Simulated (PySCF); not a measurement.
Isomers of C4H11NOSi. Theory: PySCF, TDDFT PBE0/def2-SVPD, vertical, gas phase, core orbitals frozen in the response. Geometries: GFN2-xTB; one conformer of each isolated species. Triplets are in the Tamm–Dancoff approximation.

A. `CO[Si]1(N)CCC1`
B. `O([Si@H]1NCCC1)C`
C. `[H]/N=C/C(C)(C)[SiH2]O`

Lowest singlet levels (six at most, fewer where fewer were computed) with oscillator strengths:

1. 203 nm (f 0.006); 189 nm (f 0.028); 184 nm (f 0.013); 174 nm (f 0.007); 171 nm (f 0.018); 170 nm (f 0.018); T1 5.85 eV
2. 245 nm (f 0.020); 206 nm (f 0.035); 190 nm (f 0.044); 179 nm (f 0.009); 178 nm (f 0.008); 165 nm (f 0.006); T1 4.25 eV
3. 200 nm (f 0.032); 179 nm (f 0.018); 177 nm (f 0.024); 172 nm (f 0.007); 169 nm (f 0.028); 164 nm (f 0.050); T1 5.99 eV

Question: Match each spectrum to its molecule.

Answer: 1 = B, 2 = C, 3 = A.
- A: S1 at 6.21 eV, HOMO→LUMO (96%); Löwdin shares by element: HOMO carbon 40% or more, nitrogen 23%, silicon 15% (atoms not listed hold the other 22%); LUMO silicon 26%, hydrogen 23% or more, carbon 10% or more (atoms not listed hold the other 41%); HOMO -6.98 and LUMO 0.37 eV.
- B: S1 at 6.09 eV, HOMO→LUMO (67%), HOMO→LUMO+1 (29%); Löwdin shares by element: HOMO nitrogen 58%, carbon 13% or more, silicon 8%, hydrogen 7% or more; LUMO silicon 21%, carbon 17% or more, hydrogen 8% or more (atoms not listed hold the other 54%); HOMO -6.67 and LUMO 0.71 eV.
- C: S1 at 5.05 eV, HOMO→LUMO (80%), HOMO-1→LUMO (12%); Löwdin shares by element: HOMO nitrogen 26%, carbon 20% or more, silicon 11%, oxygen 9% (atoms not listed hold the other 34%); LUMO carbon 42% or more, nitrogen 31%, hydrogen 6% or more (atoms not listed hold the other 21%); HOMO -7.48 and LUMO -0.85 eV.
A and B have S1 within 0.12 eV of each other; their strongest listed levels stand at 7.54 eV (f 0.050) and 6.55 eV (f 0.028).

Run times: 3 timed runs behind this (TDDFT PBE0/def2-SVPD; inputs of 18 atoms) took 70 s to 1.8 min of wall time each, on one thread of Arm Neoverse N1 or Arm Neoverse V1. The hosts were shared with other jobs.
